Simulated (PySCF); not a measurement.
NMR data sheet: C₅H₁₃ClOSi₂

- Formula: C5H13ClOSi2
- SMILES: C=C(Cl)[SiH2]OC[SiH](C)C
- Point group of the computed structure: Cs
- Degrees of unsaturation: 1
- Carbon signals: 4
- Proton signals: 6

Atom-mapped SMILES (the numbers label the heavy atoms): `[CH2:1]=[C:2]([Cl:3])[SiH2:4][O:5][CH2:6][SiH:7]([CH3:8])[CH3:9]` (H(Xn): hydrogen on atom n). Ha(C1) is cis to Cl3; Hb(C1) is trans to Cl3.

[PySCF 2.14.0 with density-fitted response routines: PBE0/pcSseg-1 with gauge-including orbitals; GFN2-xTB geometry; no relativistic terms; no solvent model; averaged over atoms made equivalent by symmetry, fast rotation or ring inversion; a single conformation]

Scale: ¹H, ¹³C, ²⁹Si against TMS; ¹⁷O against H2O (reference shieldings calculated alike).

| carbon | δC, type | δH (multiplicity) | HMBC from (2–3 bonds) | span of the C tensor (ppm) |
| --- | --- | --- | --- | --- |
| C1 | 135.9, CH2 | Ha(C1) 6.49 (m); Hb(C1) 6.36 (m) | H(Si4) | 224 |
| C2 | 149.3, C | – | Ha(C1), Hb(C1), H(Si4) | 198 |
| C6 | 57.1, CH2 | 3.74 (d) | H(Si4), H(Si7), H(C8)/H(C9) | 80 |
| C8/C9 | -5.7, CH3 | 0.27 (d) | H(Si7), H(C6), H(C8)/H(C9) | 15 |

Other nuclei:
```json
{"atoms": "H(Si4)", "nucleus": "¹H", "environment": "hydrogen on a silicon bonded to C, O", "δ (ppm)": "4.84", "σ (ppm)": "26.88"}
{"atoms": "H(Si7)", "nucleus": "¹H", "environment": "hydrogen on a silicon bonded to 3 C", "δ (ppm)": "4.42", "σ (ppm)": "27.30"}
{"atoms": "Si7", "nucleus": "²⁹Si", "environment": "silicon bonded to 3 C, H", "δ (ppm)": "-19.9", "σ (ppm)": "369.1"}
{"atoms": "Si4", "nucleus": "²⁹Si", "environment": "silicon bonded to C, O, 2 H", "δ (ppm)": "-36.7", "σ (ppm)": "385.9"}
{"atoms": "O5", "nucleus": "¹⁷O", "environment": "oxygen bonded to C, Si", "δ (ppm)": "-5.9", "σ (ppm)": "342.0"}
```

- Carbon types of the structure: 1 × C, 2 × CH2, 2 × CH3, leaving 3 H on heteroatoms.
- δC 149.3: fully substituted alkene carbon; an sp2 carbon of a C=C bond.
- δC 135.9: terminal =CH2 carbon; as expected for a trigonal carbon in a double bond.
- δC 57.1: sp3 CH2 bonded to O and Si; pulled downfield by the heteroatom.
- δC -5.7: methyl carbon bonded to Si; an electropositive neighbour leaves it electron-rich and shielded.
- δH 6.49, 6.36: hydrogen on a terminal =CH2 carbon; attached to an sp2 carbon and in the plane of the double bond.

Carbons that carry Cl, above all several Cl atoms, come out too deshielded, partly because spin–orbit coupling is missing. Shifts are as computed. Against solution values, carbons near 30 ppm lie about +3 ppm off and those near 130 ppm about +5 ppm; carbons on Cl a further +6 ppm. Of 1211 compounds with measured shifts, 218 miss one by over three times the rms of a fit or turn the order of signals round; such compounds aren't used in these exercises. Experimental scales use liquid or dissolved standards, which lie at an offset from isolated H2O (liquid H2O: subtract about 36 ppm). No couplings were computed; multiplicities are counted from neighbouring protons, with m where these are inequivalent, close in shift, in a saturated or five-membered ring or joined by F or P, and br s for small geminal =CH2 splittings.

The PBE0/pcSseg-1 NMR shielding run behind this (22 atoms in its input) needed 2.3 min on one thread of Intel Xeon at 2.7 GHz, with a peak memory of 1.1 GiB. The host was shared with other jobs.
